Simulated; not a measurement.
Li2+, 1 electrons, occupied as 1s1 (the NIST ground configuration). All-electron calculation, scalar-relativistic Kohn-Sham, LDA (Slater exchange, Perdew-Wang correlation), spin-polarised, spherical densities, point nucleus; open shells are filled with parallel spins first. Program: a radial shooting solver on a logarithmic mesh with Libxc functionals.

Unscreened Slater integrals over Kohn-Sham orbitals (hartree). They are taken over the spin-up orbitals. Empty in this configuration: 2s.

\begin{tabular}{lr}
integral & value \\ \hline
F0(1s,1s) & 1.8431 \\
F0(1s,2s) & 0.55962 \\
G0(1s,2s) & 0.052351 \\
F0(2s,2s) & 0.39873 \\
\end{tabular}

Time and hardware: the run behind this took 0.05 s of wall time on one thread (processor not recorded).
